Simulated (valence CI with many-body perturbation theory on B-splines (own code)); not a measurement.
## Lv¹²⁺: E2, M1 decay

Method: valence CI with perturbative core correlation (CI+MBPT): four valence electrons over a frozen Dirac-Fock core [Rn] 5f14, a basis of 7 s, 7 p, 8 d, 6 f, 4 g, 1 h functions for each j, with the one-electron correlation potential Σ1 (screened to all orders), the two-electron term Σ2, the three-electron term Σ3, Breit, model QED; selected single and double excitations, second order for the rest, scaled by the run's own slope (own B-spline code, finite nucleus).

No measured levels were compared; by estimate terms of the open shell hold to 2 to 4 % of their energy, and close levels can change places. Excitations out of the core, of the other parity, are not computed and may begin above about 46.6 eV (a cautious bound); beyond it only levels of the ground parity were kept, without lifetimes. The start configuration was taken from a lighter ion of the sequence.

Lines 51 to 100 of 120 in falling wavelength, among levels below 46.589 eV, chosen from the decays that carry over 1 % of a level's rate. Wavelengths and rates use the calculated energies, so an error of 3000 cm⁻¹ moves a line at 164.8 nm by 4.9 % and its rate by three times that or more. Electric multipoles are in the length gauge, E1 and E2 with the static RPA response of the core. Weak lines are less certain than strong ones. Lines between different terms over intervals too small for the method are left out, as are lines whose strength nearly cancels.

Levels are named by their leading jj configuration (3d3/2^4 stands for four electrons in 3d with j = 3/2), which in mixed levels can hold well under half, so a name can repeat and another be missing. Letters in brackets count levels of one name in rising energy.

| λ vac (nm) | Upper | Lower | Type | A (s⁻¹) | Branch % |
| --- | --- | --- | --- | --- | --- |
| 164.8 | (6d3/2^2 6d5/2^2) J=4 [b] | (6d3/2^3 6d5/2) J=3 | M1 | 6.97e+02 | 90.9 |
| 163.8 | (6d3/2 6d5/2^3) J=4 [b] | (6d3/2^2 6d5/2^2) J=4 [c] | M1 | 1.37e+03 | 24.0 |
| 163.7 | (6d3/2^2 6d5/2^2) J=2 [a] | (6d3/2^3 6d5/2) J=1 | M1 | 4.82e+03 | 82.3 |
| 163.3 | (6d3/2 6d5/2^3) J=2 [a] | (6d3/2^2 6d5/2^2) J=3 [b] | M1 | 2.02e+03 | 28.1 |
| 163.0 | (6d3/2 6d5/2^3) J=4 [a] | (6d3/2^2 6d5/2^2) J=4 [a] | M1 | 5.38e+03 | 69.7 |
| 160.7 | (6d3/2 6d5/2^3) J=5 | (6d3/2^2 6d5/2^2) J=5 | M1 | 1.18e+03 | 27.6 |
| 158.9 | (6d3/2 6d5/2^3) J=3 [b] | (6d3/2^2 6d5/2^2) J=4 [b] | M1 | 6.79e+02 | 13.0 |
| 158.4 | (6d3/2 6d5/2^3) J=1 [b] | (6d3/2^2 6d5/2^2) J=2 [c] | M1 | 1.78e+03 | 26.3 |
| 157.7 | (6d3/2 6d5/2^3) J=3 [b] | (6d3/2^2 6d5/2^2) J=2 [b] | M1 | 9.34e+02 | 17.8 |
| 157.3 | (6d3/2^2 6d5/2^2) J=3 [b] | (6d3/2^3 6d5/2) J=2 | M1 | 7.95e+01 | 3.4 |
| 156.4 | (6d3/2^2 6d5/2^2) J=3 [b] | (6d3/2^3 6d5/2) J=4 | M1 | 1.81e+03 | 76.2 |
| 155.9 | (6d3/2 6d5/2^3) J=3 [c] | (6d3/2^2 6d5/2^2) J=2 [c] | M1 | 1.37e+03 | 29.7 |
| 155.9 | (6d3/2 6d5/2^3) J=6 | (6d3/2^2 6d5/2^2) J=5 | M1 | 2.06e+03 | 55.0 |
| 155.0 | (6d3/2 6d5/2^3) J=3 [b] | (6d3/2^2 6d5/2^2) J=3 [b] | M1 | 1.98e+03 | 37.8 |
| 154.7 | (6d3/2^2 6d5/2^2) J=2 [b] | (6d3/2^3 6d5/2) J=2 | M1 | 7.41e+02 | 69.3 |
| 154.7 | (6d3/2^2 6d5/2^2) J=2 [b] | (6d3/2^3 6d5/2) J=2 | E2 | 1.16e+01 | 1.1 |
| 153.9 | (6d3/2 6d5/2^3) J=3 [a] | (6d3/2^2 6d5/2^2) J=2 [a] | M1 | 5.00e+03 | 56.8 |
| 153.8 | (6d3/2^3 6d5/2) J=2 | (6d3/2^4) J=0 | E2 | 1.74e+01 | 20.2 |
| 153.6 | (6d3/2^2 6d5/2^2) J=4 [b] | (6d3/2^3 6d5/2) J=2 | E2 | 8.24e+00 | 1.1 |
| 152.7 | (6d3/2^2 6d5/2^2) J=4 [b] | (6d3/2^3 6d5/2) J=4 | M1 | 2.59e+01 | 3.4 |
| 150.0 | (6d3/2 6d5/2^3) J=2 [a] | (6d3/2^2 6d5/2^2) J=1 | M1 | 9.22e+02 | 12.8 |
| 144.6 | (6d3/2 6d5/2^3) J=2 [b] | (6d3/2^2 6d5/2^2) J=2 [c] | M1 | 2.03e+03 | 39.2 |
| 144.3 | (6d3/2 6d5/2^3) J=5 | (6d3/2^2 6d5/2^2) J=4 [a] | M1 | 6.93e+02 | 16.2 |
| 142.4 | (6d3/2 6d5/2^3) J=1 [a] | (6d3/2^2 6d5/2^2) J=2 [a] | M1 | 4.28e+03 | 38.8 |
| 141.2 | (6d3/2 6d5/2^3) J=1 [a] | (6d3/2^2 6d5/2^2) J=0 [a] | M1 | 4.00e+03 | 36.3 |
| 134.2 | (6d3/2^2 6d5/2^2) J=2 [c] | (6d3/2^3 6d5/2) J=3 | M1 | 3.60e+03 | 71.4 |
| 133.3 | (6d3/2 6d5/2^3) J=2 [a] | (6d3/2^2 6d5/2^2) J=3 [a] | M1 | 1.92e+03 | 26.8 |
| 129.2 | (6d3/2 6d5/2^3) J=1 [b] | (6d3/2^2 6d5/2^2) J=2 [b] | M1 | 1.59e+02 | 2.3 |
| 128.3 | (6d3/2 6d5/2^3) J=3 [c] | (6d3/2^2 6d5/2^2) J=4 [b] | M1 | 1.64e+02 | 3.6 |
| 127.7 | (6d3/2 6d5/2^3) J=3 [b] | (6d3/2^2 6d5/2^2) J=3 [a] | M1 | 5.30e+02 | 10.1 |
| 126.7 | (6d3/2^2 6d5/2^2) J=2 [c] | (6d3/2^3 6d5/2) J=2 | M1 | 1.27e+03 | 25.2 |
| 126.0 | (6d3/2 6d5/2^3) J=2 [a] | (6d3/2^2 6d5/2^2) J=2 [a] | M1 | 7.76e+01 | 1.1 |
| 126.0 | (6d3/2 6d5/2^3) J=3 [b] | (6d3/2^2 6d5/2^2) J=4 [a] | M1 | 6.95e+02 | 13.2 |
| 125.4 | (6d3/2^2 6d5/2^2) J=4 [c] | (6d3/2^3 6d5/2) J=3 | M1 | 1.29e+03 | 84.5 |
| 124.5 | (6d3/2^2 6d5/2^2) J=2 [b] | (6d3/2^3 6d5/2) J=1 | M1 | 2.19e+02 | 20.4 |
| 124.0 | (6d3/2 6d5/2^3) J=0 | (6d3/2^2 6d5/2^2) J=1 | M1 | 3.63e+03 | 93.8 |
| 122.5 | (6d3/2 6d5/2^3) J=4 [b] | (6d3/2^2 6d5/2^2) J=3 [b] | M1 | 1.49e+03 | 26.0 |
| 121.0 | (6d3/2 6d5/2^3) J=3 [b] | (6d3/2^2 6d5/2^2) J=2 [a] | M1 | 1.38e+02 | 2.6 |
| 120.5 | (6d3/2 6d5/2^3) J=2 [b] | (6d3/2^2 6d5/2^2) J=4 [b] | E2 | 9.66e+01 | 1.9 |
| 119.8 | (6d3/2 6d5/2^3) J=2 [b] | (6d3/2^2 6d5/2^2) J=2 [b] | M1 | 1.14e+02 | 2.2 |
| 119.2 | (6d3/2 6d5/2^3) J=1 [b] | (6d3/2^2 6d5/2^2) J=1 | M1 | 8.82e+02 | 13.0 |
| 118.3 | (6d3/2^2 6d5/2^2) J=4 [c] | (6d3/2^3 6d5/2) J=4 | E2 | 2.77e+01 | 1.8 |
| 118.3 | (6d3/2 6d5/2^3) J=2 [b] | (6d3/2^2 6d5/2^2) J=3 [b] | M1 | 4.49e+02 | 8.7 |
| 111.8 | (6d3/2 6d5/2^3) J=4 [b] | (6d3/2^2 6d5/2^2) J=5 | M1 | 1.93e+03 | 33.6 |
| 111.1 | (6d3/2 6d5/2^3) J=2 [b] | (6d3/2^2 6d5/2^2) J=1 | M1 | 1.01e+03 | 19.5 |
| 108.9 | (6d3/2^2 6d5/2^2) J=2 [d] | (6d3/2^3 6d5/2) J=3 | E2 | 6.17e+01 | 10.0 |
| 108.9 | (6d3/2^2 6d5/2^2) J=2 [d] | (6d3/2^3 6d5/2) J=3 | M1 | 4.93e+01 | 8.0 |
| 107.2 | (6d3/2 6d5/2^3) J=3 [c] | (6d3/2^2 6d5/2^2) J=3 [a] | M1 | 4.38e+02 | 9.5 |
| 104.8 | (6d3/2 6d5/2^3) J=4 [b] | (6d3/2^2 6d5/2^2) J=3 [a] | M1 | 1.28e+02 | 2.2 |
| 103.9 | (6d3/2^2 6d5/2^2) J=2 [d] | (6d3/2^3 6d5/2) J=2 | M1 | 1.63e+02 | 26.2 |

The run behind this took 5.6 min on one thread of Intel Xeon at 2.3 GHz. The host was shared with other jobs.
